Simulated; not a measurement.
`[CH3][AlH][CH](F)F` + H–F → trifluoromethane + `[CH3][AlH2]`  (substitution at a C–Al bond)

Calculated with an electronic-structure code (gas phase, PBE0-D4/def2-TZVP geometries, no zero-point term in ΔE). CCSD(T)/CBS is the MP2 limit (def2-TZVPP, def2-QZVPP) plus CCSD(T) − MP2 in def2-TZVPP, frozen cores. This one scheme is used for every species. Functionals use def2-TZVPP. HSE06 is defined as in plane-wave codes. One conformer a species, not always the lowest.

Question: Is it downhill or uphill in electronic energy at CCSD(T)/CBS, and by how much? (Best estimate.)

Answer: the program gave: Nearly level: ΔE = -0.6 kcal/mol.

Question: What do these levels give: PBE-D4, revPBE-D4, r2SCANh-D4, PBE, HSE06, BHLYP? (Estimate.)

Answer: The calculation gave: PBE-D4 -1.7, revPBE-D4 -1.1, r2SCANh-D4 -4.8, PBE -2.5, HSE06 -4.0, BHLYP -5.6 kcal/mol.

Largest T1 diagnostic among the species: 0.012.

From PBE to PBE0 (25 % exact exchange), in def2-TZVPP and without D4, ΔE moves by −1.6 kcal/mol. The D4 term adds +1.2 kcal/mol with B3LYP and +0.7 kcal/mol with PBE0; it sums over pairs of atoms, weighted by their polarisabilities, and B3LYP, whose exchange is more repulsive, gets the larger term. Leaving LDA and LC-ωPBE aside and taking each functional with its dispersion term where it has one, the values, not all of them listed here, spread over 7.7 kcal/mol, from B97M-V to BLYP-D4. LDA lies −2.8 kcal/mol from PBE without D4.

B3LYP here is the variant with VWN-RPA as its local correlation; programs differ in this.

Wall times of runs on species here (2 to 10 atoms): PBE0-D4/def2-TZVPP single point (4 runs), 0.15 to 2.5 s each; CCSD(T)/def2-QZVPP single point (3 runs), 0.75 s to 6.2 min each. They ran on 2 to 4 threads of Arm Neoverse V1 or Arm Neoverse V2 (where recorded). Some hosts were shared, so the times are rough. The program was a development build.
